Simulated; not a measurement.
`C[Se][SiH](F)Cl` + `O[SiH2][SiH](O)Cl` → `O[Si@H](Cl)[Si@H](F)Cl` + `C[Se][SiH2]O`  (redistribution)

Program: an electronic-structure code. Geometries: PBE0-D4/def2-TZVP. ΔE: electronic, gas phase. CCSD(T)/CBS adds triple-zeta CCSD(T) − MP2 to the extrapolated MP2 energy (def2 sets, frozen cores). Functionals use def2-TZVPP. B3LYP here is the variant with VWN-RPA as its local correlation; programs differ in this. For Se outer-core shells are correlated without core-valence functions, which leaves a few kJ/mol of doubt a bond. Scalar relativity is left out up to krypton. Each species was taken in one conformer, which may not be the lowest.

Q: Is it downhill or uphill in electronic energy at CCSD(T)/CBS, and by how much? (An estimate is asked.)

A: the program gave: Nearly level: ΔE = +0.4 kcal/mol.

Q: What do these levels give: PBE-D4, PBE0-D4, B3LYP-D4, r2SCAN, PBE0, HF/def2-TZVPP, SCS-MP2/def2-TZVPP, CCSD(T)/def2-TZVPP, SCS-MP2/def2-QZVPP, HF/CBS(def2), MP2/CBS(def2), CCSD/CBS(def2)? (Estimate.)

A: the program gave: PBE-D4 0.2, PBE0-D4 0.3, B3LYP-D4 0.2, r2SCAN 0.3, PBE0 0.1, HF/def2-TZVPP -0.5, SCS-MP2/def2-TZVPP 0.2, CCSD(T)/def2-TZVPP 0.3, SCS-MP2/def2-QZVPP 0.2, HF/CBS(def2) -0.6, MP2/CBS(def2) 0.5, CCSD/CBS(def2) 0.3 kcal/mol.

Largest T1 diagnostic among the species: 0.011.

In def2-TZVPP, CCSD(T) changes the Hartree–Fock value by +0.8 kcal/mol (the triples alone add +0.1 kcal/mol) and MP2 changes it by +0.9 kcal/mol.

Wall times of runs on species here (9 to 10 atoms): PBE-D4/def2-TZVPP single point (4 runs), 2 to 4.8 s each; B3LYP-D4/def2-TZVPP single point (4 runs), 3.7 to 11 s each; PBE0-D4/def2-TZVP relaxation (4 runs), 55 to 99 s each; PBE0-D4/def2-TZVP vibrational analysis, 5.1 min. They ran on 4 threads of AMD EPYC 7B13 or Arm Neoverse V2 (where recorded). Some hosts were shared with other jobs. The program was a development build.
